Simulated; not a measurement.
Input (SVWN5/def2-TZVP):

Input:
```yaml
crystal:
  periodic: [false, false, false]
  atoms:
    - {symbol: Cu, position_ang: [0.00000000, 0.00000000, 0.00000000]}
    - {symbol: Cl, position_ang: [0.00000000, 0.00000000, 2.07967726]}
    - {symbol: Cl, position_ang: [-0.00000000, -0.00000000, -2.07967726]}
basis:
  gaussian:
    orbitals: def2-TZVP
hamiltonian:
  xc: {name: SVWN5}
magnetization: {spin_polarized: true, initial_magnetization: 1}
relax: {f_tol: 0.003, max_steps: 100}
```

Output:

```
Functional definition: SVWN5
integrals: 0.05 GiB planned
965 factors; their error is unknown
mean field: 0.41 GiB planned
mean field evaluation 1: about -69533.0331 eV, gradient 1.2e1 eV
mean field evaluation 2: about -69530.1837 eV, gradient 4.3e1 eV
mean field evaluation 4: about -69533.4845 eV, gradient 7.0e0 eV
mean field evaluation 8: about -69533.5819 eV, gradient 2.8e0 eV
mean field evaluation 16: about -69533.5723 eV, gradient 5.3e-5 eV
mean field evaluation 32: about -69531.0494 eV, gradient 2.3e1 eV
mean field evaluation 64: about -69532.8815 eV, gradient 1.8e0 eV
mean field evaluation 96: about -69533.1240 eV, gradient 1.3e1 eV
mean field evaluation 128: about -69532.3844 eV, gradient 7.0e0 eV
mean field -69533.57225967 eV, -2555.3116489946 hartree, gradient 6.9e-6 eV, S^2 0.751206; 12 other end points of the search recorded, 0 dependent functions left out
the calculation of the forces begins
reference -69533.57229803 eV, -2555.3116504045 hartree; 32, 31 occupied and 87, 88 virtual orbitals, 965 factors
relax step   1: F+E_penalty+E_count = -69533.57225967 eV  Δ(F+E_penalty+E_count) = +0.000e0 eV  max|allowed force component| = 7.395e-1 eV/Å  Δτ_max = 0.0000 Å  (388 SCF iters, accepted)
these checks for a lower state are left out or cut short: starts, cluster_reference, orbital_swaps, neighbouring_geometries, increment
integrals: 0.05 GiB planned
965 factors; their error is unknown
mean field: 0.41 GiB planned
mean field -69533.60914837 eV, -2555.3130046296 hartree, gradient 2.1e-5 eV, S^2 0.751204; 0 other end points of the search recorded, 0 dependent functions left out
the calculation of the forces begins
reference -69533.60918673 eV, -2555.3130060392 hartree; 32, 31 occupied and 87, 88 virtual orbitals, 965 factors
relax step   2: F+E_penalty+E_count = -69533.60914837 eV  Δ(F+E_penalty+E_count) = -3.689e-2 eV  max|allowed force component| = 2.145e-1 eV/Å  Δτ_max = 0.0380 Å  (31 SCF iters, accepted)
these checks for a lower state are left out or cut short: starts, cluster_reference, orbital_swaps, neighbouring_geometries, increment
integrals: 0.05 GiB planned
965 factors; their error is unknown
mean field: 0.41 GiB planned
mean field -69533.61197110 eV, -2555.3131083628 hartree, gradient 2.0e-5 eV, S^2 0.751203; 0 other end points of the search recorded, 0 dependent functions left out
the calculation of the forces begins
reference -69533.61200943 eV, -2555.3131097717 hartree; 32, 31 occupied and 87, 88 virtual orbitals, 965 factors
relax step   3: F+E_penalty+E_count = -69533.61197110 eV  Δ(F+E_penalty+E_count) = -2.823e-3 eV  max|allowed force component| = 4.421e-2 eV/Å  Δτ_max = 0.0162 Å  (31 SCF iters, accepted)
these checks for a lower state are left out or cut short: starts, cluster_reference, orbital_swaps, neighbouring_geometries, increment
integrals: 0.05 GiB planned
965 factors; their error is unknown
mean field: 0.41 GiB planned
mean field -69533.61208570 eV, -2555.3131125743 hartree, gradient 2.2e-5 eV, S^2 0.751203; 0 other end points of the search recorded, 0 dependent functions left out
the calculation of the forces begins
reference -69533.61212404 eV, -2555.3131139834 hartree; 32, 31 occupied and 87, 88 virtual orbitals, 965 factors
relax step   4: F+E_penalty+E_count = -69533.61208570 eV  Δ(F+E_penalty+E_count) = -1.146e-4 eV  max|allowed force component| = 7.869e-3 eV/Å  Δτ_max = 0.0032 Å  (31 SCF iters, accepted)
these checks for a lower state are left out or cut short: starts, cluster_reference, orbital_swaps, neighbouring_geometries, increment
integrals: 0.05 GiB planned
965 factors; their error is unknown
mean field: 0.41 GiB planned
mean field -69533.61208948 eV, -2555.3131127134 hartree, gradient 2.4e-5 eV, S^2 0.751203; 0 other end points of the search recorded, 0 dependent functions left out
the calculation of the forces begins
reference -69533.61212782 eV, -2555.3131141224 hartree; 32, 31 occupied and 87, 88 virtual orbitals, 965 factors
relax step   5: F+E_penalty+E_count = -69533.61208948 eV  Δ(F+E_penalty+E_count) = -3.783e-6 eV  max|allowed force component| = 7.316e-6 eV/Å  Δτ_max = 0.0005 Å  (22 SCF iters, accepted)
integrals: 0.05 GiB planned
965 factors; their error is unknown
mean field: 0.41 GiB planned
mean field evaluation 160: about -69533.0765 eV, gradient 1.1e1 eV
mean field evaluation 192: about -69528.2745 eV, gradient 3.4e1 eV
mean field evaluation 224: about -69532.7999 eV, gradient 6.5e-1 eV
mean field evaluation 256: about -69530.9556 eV, gradient 2.4e1 eV
mean field -69533.61208948 eV, -2555.3131127134 hartree, gradient 2.4e-5 eV, S^2 0.751203; 15 other end points of the search recorded, 0 dependent functions left out
the calculation of the forces begins
reference -69533.61212782 eV, -2555.3131141224 hartree; 32, 31 occupied and 87, 88 virtual orbitals, 965 factors
Total energy: -69533.61212782 eV, -2555.3131141224 hartree
Atom 0 at     0.000000    -0.000000    -0.000000 Å, force     0.000000     0.000000    -0.000000 eV/Å
Atom 1 at    -0.000000     0.000000     2.028170 Å, force    -0.000000    -0.000000    -0.000007 eV/Å
Atom 2 at    -0.000000     0.000000    -2.028170 Å, force    -0.000000    -0.000000     0.000007 eV/Å
Dipole moment:    -0.000000     0.000000    -0.000000 e Å
```

The spin state was set by rule; other spins were not relaxed.
